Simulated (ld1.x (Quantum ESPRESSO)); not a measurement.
# Pseudopotential generation for Nb: PAW, PBE, scalar-relativistic.

```json
{
  "Element": "Nb",
  "Generator": "ld1.x (Quantum ESPRESSO) 7.5",
  "Type": "PAW",
  "Functional": "PBE",
  "Relativity": "scalar-relativistic",
  "Frozen core": "[Ar] 3d10",
  "Valence charge": "13",
  "Reference configuration": "4s2 4p6 4d4 5s0 5p0 (charge +1)",
  "Partial waves": "4s (bound): rcut 2.00, rcutus 2.45 bohr; 5s (bound, empty): rcut 2.00, rcutus 2.45 bohr; 4p (bound): rcut 1.70, rcutus 1.95 bohr; 5p (bound, empty): rcut 1.70, rcutus 1.95 bohr; 4d (bound): rcut 2.30, rcutus 2.90 bohr; 4d channel at 0.9 Ry: rcut 2.30, rcutus 2.90 bohr",
  "Local potential": "all-electron potential smoothed inside 2.00 bohr (lloc = -2)",
  "Core correction": "Bessel-smoothed model core, default radius (core density twice the valence density)",
  "Augmentation charge": "PSQ, inside the norm-conserving radii"
}
```

All-electron outer shells of the reference configuration (PBE, scalar-relativistic, ld1.x):

```csv
shell,level (eV),outermost node (bohr),outermost maximum (bohr)
3d,-202.64,–,0.33
4s,-64.81,0.53,1.04
4p,-40.97,0.54,1.12
5s,-9.42,1.40,2.93
4d,-9.31,0.55,1.49
5p,-5.75,1.61,3.71
```

Estimate the cutoffs (Ry, on a coarse ladder) from which the occupation-weighted sum of valence levels, in a spherical-Bessel basis at the reference potential, stays within 10 and 1 mRy of its value at 400 Ry.

21 Ry and 35 Ry.

Does the potential have ghost states?

No extra level below or beside the all-electron valence levels (s, p, d, f tested).

Is the overlap operator S = 1 + Σ q|β⟩⟨β| positive definite (Bessel basis up to 400 Ry)?

Yes: its lowest eigenvalue is 0.08 (s channel).

Which valence shell sets the plane-wave cutoff?

4p: its level needs 25 Ry to come within 1 mRy, against 12 Ry for 4d.

Test run stopped at test 1 of 7 (negative rho).

The calculation behind this took 1 s (wall time) on one thread (processor not recorded).
